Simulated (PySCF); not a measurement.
Molecule: `C=C(C)C1=CC1=C`, C7H8.

Bonds (- single, = double, # triple, : aromatic): C1=C2, C2-C3, C2-C4, C4=C5, C5-C6, C6=C7, C6-C4. C1 carries H8, H9; C3 carries H10, H11, H12; C5 carries H13; C7 carries H14, H15. H9 is cis to C3; H14 is cis to C4; H8 is trans to C3; H15 is trans to C4.

Frames of a GFN2-xTB Langevin trajectory at 200 K; GIAO PBE0/pcSseg-1 shieldings in PySCF 2.14, gas phase, non-relativistic; equivalent atoms averaged within each frame.

Referencing at the same level of theory: 13C (σref 186.93) and 1H (σref 31.72) vs TMS. The references are static minima.

**Question.** How do the shifts (ppm) fluctuate along the trajectory?

**Answer.** 
```tsv
time (fs)	C4	C5	C2	C1	C6	C7	C3	H13	H9	H8
250	150.2	138.2	136.7	129.8	126.7	62.0	20.0	8.02	6.00	5.76
425	153.1	132.1	143.2	141.9	128.3	64.6	22.3	7.57	6.27	6.80
625	159.2	142.0	140.6	129.9	121.7	67.8	22.5	8.65	5.79	4.84
800	158.8	134.7	134.8	135.7	128.3	68.2	23.8	7.55	6.36	5.86
1000	153.8	139.1	140.1	132.5	130.1	69.3	21.3	7.87	5.45	5.00
mean of frames	155.0	137.2	139.1	134.0	127.0	66.4	22.0	7.93	5.98	5.65
standard deviation	3.9	3.9	3.3	5.1	3.2	3.0	1.4	0.45	0.37	0.78
```

5 frames give an uncertainty of the mean of about the standard deviation over 2.2 at best, since frames this close in time may not be independent; classical motion lacks zero-point vibration, and the reference would need the same averaging.

Cost: 5 timed runs behind this (PBE0/pcSseg-1 NMR shielding; inputs of 15 atoms) needed 42 to 47 s of wall time each (median 44 s), on one thread of Intel Xeon at 2.5 GHz. The hosts were shared with other jobs, which can slow a run.
